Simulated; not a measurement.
Consider the cleavage of the Si–Si bond: `[SiH3][SiH]1O[CH2][AlH]1` + `NC(=O)S` → `O=C(S)N[SiH3]` + `[CH2]1O[SiH2][AlH]1`.

Computed with an electronic-structure code on PBE0-D4/def2-TZVP structures; ΔE is electronic, products minus reactants. CBS: MP2 limit from def2 TZ/QZ plus the TZ coupled-cluster correction, frozen cores. Functionals use def2-TZVPP. B3LYP here is the variant with VWN-RPA as its local correlation; programs differ in this. One conformer a species, not always the lowest.

`[SiH3][SiH]1O[CH2][AlH]1`:

```xyz
12

Si    0.169   -0.750   -2.241
Si    0.685    0.461   -0.301
O    -0.681    1.182    0.365
C    -0.943    0.752    1.721
Al    0.606   -0.498    1.924
H     1.411   -1.402   -2.743
H    -0.824   -1.818   -1.936
H    -0.386    0.107   -3.325
H     1.700    1.493   -0.679
H    -1.944    0.307    1.774
H    -0.954    1.628    2.380
H     1.161   -1.461    3.061
```

`NC(=O)S`:

Cartesian coordinates in Å:
```
N -0.063 0.531 -0.735
C -0.438 -0.531 0.022
O -1.272 -1.333 -0.301
S 0.359 -0.700 1.620
H 0.782 1.037 -0.548
H -0.428 0.553 -1.673
H 1.062 0.444 1.616
```

`O=C(S)N[SiH3]`:

```xyz
10

O     1.159    0.773   -1.283
C     0.731   -0.288   -0.897
S     1.272   -1.784   -1.705
N    -0.150   -0.376    0.134
Si   -0.654    1.126    0.901
H     0.573   -2.668   -0.975
H    -0.482   -1.280    0.423
H     0.501    1.823    1.507
H    -1.593    0.673    1.959
H    -1.356    2.001   -0.063
```

`[CH2]1O[SiH2][AlH]1`:

Cartesian coordinates in Å:
```
C 0.353 -1.206 -0.061
O 0.838 -0.088 -0.840
Si 0.100 1.366 -0.451
Al -0.966 -0.203 1.059
H 1.195 -1.671 0.465
H -0.054 -1.967 -0.737
H -0.583 1.956 -1.640
H 1.108 2.379 -0.017
H -1.991 -0.566 2.221
```

```csv
level,ΔE (kcal/mol)
PBE-D4,-6.0
r2SCAN-D4,-9.2
B3LYP-D4,-10.6
B2PLYP,-11.8
PBE,-5.9
PBE0,-7.4
MP2/def2-TZVPP,-13.6
SCS-MP2/def2-TZVPP,-14.2
```

(1) What does CCSD(T)/CBS give? (An estimate is asked.)

Largest T1 diagnostic among the species: 0.015.

## Answers

(1) The program gave: -11.8 kcal/mol. The listed levels differ from it by 5.8, 2.6, 1.2, 0.0, 5.9, 4.4, -1.8, -2.4 kcal/mol.

In def2-TZVPP, CCSD(T) changes the Hartree–Fock value by +2.9 kcal/mol (the triples alone add +0.4 kcal/mol) and MP2 changes it by +1.3 kcal/mol. From PBE to PBE0 (25 % exact exchange), in def2-TZVPP and without D4, ΔE moves by −1.5 kcal/mol.

CCSD(T)/CBS has its own doubt, a few kJ/mol and more with outer-core shells, so smaller differences from it don't rank the levels.

Wall times of runs on species here (7 to 12 atoms): PBE-D4/def2-TZVPP single point (4 runs), 1.8 to 5.5 s each on 2 to 4 threads; PBE0-D4/def2-TZVPP single point (4 runs), 2.1 to 7.5 s each on 2 to 4 threads; B3LYP-D4/def2-TZVPP single point (4 runs), 2.7 to 11 s each on 2 to 4 threads; PBE0-D4/def2-TZVP relaxation (4 runs), 20 to 87 s each on 2 to 4 threads; CCSD(T)/def2-TZVPP single point (4 runs), 36 s to 5.1 min each on 2 to 4 threads; PBE0-D4/def2-TZVP vibrational analysis (2 runs), 62 s to 2.7 min each on 2 threads. They ran on various Arm Neoverse processors. The hosts were shared, so the times are rough. The program was a development build.
